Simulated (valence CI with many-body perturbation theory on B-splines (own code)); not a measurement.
# Fr⁵⁵⁺: electric-dipole lines

Level of theory: configuration interaction combined with many-body perturbation theory (CI+MBPT): four valence electrons over a frozen Dirac-Fock core [Ar] 3d10, radial functions for each j: 11 s, 11 p, 10 d, 8 f, 5 g, 2 h, with the one-electron correlation potential Σ1, the two-electron term Σ2, the three-electron term Σ3, Breit, model QED; selected CI, second order for the rest, scaled by the run's own slope (own B-spline code, finite nucleus).

The last digits are not significant, and no measured levels were compared; by estimate large intervals hold to a few tenths of a per cent, small ones and those within an open d or f shell to about a per cent. Among the levels kept, up to 430 cm⁻¹ of a level comes from second order outside the variational space, and about a tenth of that is noise between levels of different J, which matters for small intervals.

Lines 201 to 250 of 587 in falling wavelength, among levels below 9004.0 × 10³ cm⁻¹, chosen from the strongest by gf and those to the six lowest levels. Wavelengths and rates use the calculated energies. Electric multipoles are in the length gauge with retardation, E1 and E2 with the static RPA response of the core. Weak lines are less certain than strong ones. Lines between different terms over intervals too small for the method are left out, as are lines whose strength nearly cancels. Where a level lies close to another of its J and parity, the split of strength between their lines is uncertain. The highest levels of a list are the least certain.

Levels are named by their leading jj configuration (3d3/2^4 stands for four electrons in 3d with j = 3/2), which in mixed levels can hold well under half, so a name can repeat and another be missing. Letters in brackets count levels of one name in rising energy.

```
λ vac (Å)                           Upper                           Lower   A (s⁻¹)  S (a.u.)
    47.89  (4s 4p1/2 4p3/2 4d5/2) J=1 [c]      (4s 4p1/2 4p3/2^2) J=1 [a]  6.21e+11  1.01e-01
    47.87  (4s 4p1/2 4p3/2 4d5/2) J=4 [b]          (4s 4p1/2 4p3/2^2) J=3  3.63e+11  1.77e-01
    47.87          (4s^2 4d3/2 4d5/2) J=1          (4s^2 4p3/2 4d3/2) J=0  2.96e+11  4.81e-02
    47.85          (4s^2 4d3/2 4d5/2) J=1          (4s^2 4p3/2 4d3/2) J=1  3.25e+11  5.27e-02
    47.85  (4s 4p1/2 4d3/2 4d5/2) J=2 [a]  (4s 4p1/2 4p3/2 4d3/2) J=1 [a]  2.23e+11  6.03e-02
    47.83      (4s 4p1/2 4d5/2^2) J=4 [b]  (4s 4p1/2 4p3/2 4d5/2) J=4 [c]  2.24e+11  1.09e-01
    47.79          (4s^2 4p1/2 4d5/2) J=2          (4s^2 4p1/2 4p3/2) J=1  5.92e+11  1.60e-01
    47.78  (4s 4p1/2 4p3/2 4d5/2) J=2 [b]          (4s 4p1/2 4p3/2^2) J=3  1.49e+11  4.02e-02
    47.78          (4s^2 4p1/2 4f5/2) J=2          (4s^2 4p1/2 4d3/2) J=1  2.50e+11  6.72e-02
    47.75  (4s 4p1/2 4d3/2 4d5/2) J=3 [d]  (4s 4p1/2 4p3/2 4d3/2) J=2 [c]  7.58e+10  2.85e-02
    47.69          (4s^2 4p3/2 4d5/2) J=1              (4s^2 4p3/2^2) J=0  6.98e+11  1.12e-01
    47.66  (4s 4p1/2 4p3/2 4d5/2) J=3 [d]      (4s 4p1/2 4p3/2^2) J=2 [b]  9.32e+11  3.48e-01
    47.63      (4s 4p1/2 4d5/2^2) J=4 [a]  (4s 4p1/2 4p3/2 4d5/2) J=3 [a]  4.43e+11  2.13e-01
    47.62  (4s 4p1/2 4d3/2 4d5/2) J=2 [d]  (4s 4p1/2 4p3/2 4d3/2) J=1 [c]  1.16e+11  3.08e-02
    47.60  (4s 4p1/2 4p3/2 4d5/2) J=2 [c]      (4s 4p1/2 4p3/2^2) J=1 [a]  3.86e+11  1.03e-01
    47.60       (4p1/2^2 4p3/2 4d5/2) J=3           (4p1/2^2 4p3/2^2) J=2  9.37e+11  3.49e-01
    47.58  (4s 4p1/2 4p3/2 4f7/2) J=2 [c]  (4s 4p1/2 4p3/2 4d5/2) J=2 [a]  3.00e+11  7.98e-02
    47.51  (4s 4p1/2 4p3/2 4d5/2) J=2 [d]      (4s 4p1/2 4p3/2^2) J=1 [b]  7.97e+11  2.11e-01
    47.50  (4s 4p1/2 4p3/2 4d5/2) J=1 [b]          (4s 4p1/2 4p3/2^2) J=0  4.09e+11  6.49e-02
    47.47      (4s 4p1/2 4d5/2^2) J=3 [a]  (4s 4p1/2 4p3/2 4d5/2) J=2 [b]  8.15e+10  3.01e-02
    47.42  (4s 4p1/2 4d3/2 4d5/2) J=1 [a]  (4s 4p1/2 4p3/2 4d3/2) J=1 [a]  3.45e+11  5.44e-02
    47.39  (4s 4p1/2 4p3/2 4f5/2) J=1 [c]  (4s 4p1/2 4p3/2 4d3/2) J=0 [b]  2.88e+11  4.54e-02
    47.39      (4s 4p1/2 4d5/2^2) J=3 [a]  (4s 4p1/2 4p3/2 4d5/2) J=4 [b]  7.21e+10  2.65e-02
    47.37  (4s 4p1/2 4p3/2 4d5/2) J=3 [a]      (4s 4p1/2 4p3/2^2) J=2 [a]  4.81e+11  1.77e-01
    47.37  (4s 4p1/2 4d3/2 4d5/2) J=1 [a]  (4s 4p1/2 4p3/2 4d3/2) J=0 [a]  3.01e+11  4.74e-02
    47.34  (4s 4p1/2 4p3/2 4f5/2) J=2 [d]  (4s 4p1/2 4p3/2 4d3/2) J=1 [d]  2.89e+11  7.56e-02
    47.33  (4s 4p1/2 4p3/2 4f7/2) J=4 [a]  (4s 4p1/2 4p3/2 4d3/2) J=3 [b]  1.51e+11  7.10e-02
    47.20      (4s 4p3/2^2 4d5/2) J=2 [a]                (4s 4p3/2^3) J=2  7.07e+11  1.84e-01
    47.18  (4s 4p1/2 4p3/2 4d5/2) J=2 [d]      (4s 4p1/2 4p3/2^2) J=2 [b]  1.56e+11  4.03e-02
    47.08  (4s 4p1/2 4p3/2 4f7/2) J=3 [b]  (4s 4p1/2 4p3/2 4d3/2) J=2 [d]  2.39e+11  8.62e-02
    47.08  (4s 4p1/2 4d3/2 4d5/2) J=2 [d]  (4s 4p1/2 4p3/2 4d3/2) J=1 [b]  1.53e+11  3.94e-02
    46.93      (4s 4p1/2 4d5/2^2) J=3 [b]  (4s 4p1/2 4p3/2 4d5/2) J=3 [c]  1.30e+11  4.65e-02
    46.90  (4s 4p1/2 4p3/2 4f5/2) J=3 [b]  (4s 4p1/2 4p3/2 4d3/2) J=2 [c]  2.41e+11  8.60e-02
    46.86      (4s 4p1/2 4d5/2^2) J=3 [a]  (4s 4p1/2 4p3/2 4d5/2) J=3 [b]  1.70e+11  6.04e-02
    46.84          (4s 4p1/2 4d5/2^2) J=0  (4s 4p1/2 4p3/2 4d5/2) J=1 [a]  4.92e+11  2.50e-02
    46.83  (4s 4p1/2 4p3/2 4d5/2) J=2 [d]      (4s 4p1/2 4p3/2^2) J=1 [a]  2.99e+11  7.58e-02
    46.82          (4s^2 4p3/2 4f5/2) J=3          (4s^2 4p3/2 4d3/2) J=2  6.17e+11  2.19e-01
    46.74      (4s 4p1/2 4d5/2^2) J=2 [b]  (4s 4p1/2 4p3/2 4d5/2) J=2 [b]  2.56e+11  6.45e-02
    46.68  (4s 4p1/2 4p3/2 4f5/2) J=3 [c]  (4s 4p1/2 4p3/2 4d3/2) J=2 [c]  1.38e+11  4.84e-02
    46.65  (4s 4p1/2 4p3/2 4f5/2) J=1 [b]  (4s 4p1/2 4p3/2 4d3/2) J=2 [c]  1.90e+11  2.85e-02
    46.61          (4s^2 4p3/2 4f5/2) J=2          (4s^2 4p3/2 4d3/2) J=1  4.44e+11  1.11e-01
    46.43  (4s 4p1/2 4p3/2 4d5/2) J=4 [c]          (4s 4p1/2 4p3/2^2) J=3  6.23e+11  2.77e-01
    46.42      (4s 4p3/2^2 4d5/2) J=2 [c]                (4s 4p3/2^3) J=1  1.61e+12  3.98e-01
    46.38  (4s 4p1/2 4p3/2 4d5/2) J=3 [b]      (4s 4p1/2 4p3/2^2) J=2 [a]  3.67e+11  1.27e-01
    46.35          (4s^2 4p3/2 4d5/2) J=3              (4s^2 4p3/2^2) J=2  1.34e+12  4.61e-01
    46.32          (4s^2 4p3/2 4f5/2) J=1          (4s^2 4p3/2 4d3/2) J=0  1.90e+11  2.80e-02
    46.30          (4s 4p1/2^2 4d5/2) J=2          (4s 4p1/2^2 4p3/2) J=2  9.41e+10  2.31e-02
    46.28  (4s 4p1/2 4p3/2 4f5/2) J=2 [b]  (4s 4p1/2 4p3/2 4d3/2) J=2 [c]  2.78e+11  6.80e-02
    46.15      (4s 4p3/2^2 4d5/2) J=2 [b]                (4s 4p3/2^3) J=2  6.39e+11  1.55e-01
    46.13  (4s 4p1/2 4p3/2 4f5/2) J=2 [b]  (4s 4p1/2 4p3/2 4d3/2) J=1 [b]  1.43e+11  3.47e-02
```

Run time: the calculation behind this needed 2.5 min of wall time on one thread of Arm Neoverse V1. The host was shared with other jobs, which can slow a run.
